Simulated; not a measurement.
The gradient vanishes at this geometry of C2H3FSi.

```xyz
7

F     -1.0217     1.9167     0.0303
C     -0.5846    -0.6092     0.0447
Si     1.2133     0.0007    -0.0723
C     -0.2022     0.8754    -0.0019
H     -0.9864    -1.0027     0.9808
H     -1.0941    -1.0314    -0.8240
H      2.6757    -0.1496    -0.1576
```
Charge 0, spin multiplicity 1.

Problem. Is this stationary point a minimum or a saddle point for B3LYP (VWN5)/def2-TZVP, restricted as run? Give the evidence from the Hessian.

Solution. First-order saddle, 368i cm⁻¹. Harmonic wavenumbers (cm⁻¹): 368i, 339, 377, 494, 605, 731, 850, 1004, 1046, 1051, 1436, 1513, 2260, 3016, 3068. The lowest imaginary mode moves mainly H7. Stepping along it and relaxing lowers the energy by 38.1 kcal/mol: it rearranges (lost C2–Si3), SMILES C=C(F)[SiH], and the point group is then Cs (minimum). Another start of this set ends 57.3 kcal/mol lower than the final point (bonds 1 C–C, 3 C–H, 1 C–Si, 1 F–Si; Cs).
